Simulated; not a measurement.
The numbers below are computed, except where a source is named.
Initial-state core-level shifts of neutral einsteinium when its valence configuration changes from [Rn] 5f11 7s2. Level of theory: Dirac Kohn-Sham, PBE, spin-unpolarised, spherical densities, point nucleus; open shells fill j = l - 1/2 first (a radial shooting solver on a logarithmic mesh with Libxc functionals). Shifts are changes of the shell-averaged eigenvalues in eV (positive: less bound).

| valence | 1s | 2s | 3d | 5s |
|---|---|---|---|---|
| 5f11 7s1 7p1 | -1.309 | -1.295 | -1.284 | -1.290 |
| 5f11 6d1 7s1 | +0.205 | +0.247 | +0.239 | +0.248 |
| 5f11 6d2 | +0.208 | +0.290 | +0.278 | +0.296 |
| 5f10 6d1 7s2 | -4.839 | -5.086 | -5.387 | -5.345 |
| 5f10 6d2 7s1 | -4.135 | -4.330 | -4.642 | -4.594 |
| 5f10 7s2 7p1 | -7.092 | -7.391 | -7.670 | -7.634 |
| 5f9.5 6d1.5 7s2 | -7.285 | -7.673 | -8.155 | -8.061 |
| 5f10 6d1 7s1 7p1 | -6.020 | -6.255 | -6.552 | -6.514 |

Cost: 9 timed runs behind this needed 0.31 to 0.38 s of wall time each (median 0.32 s), on one thread (processor not recorded).
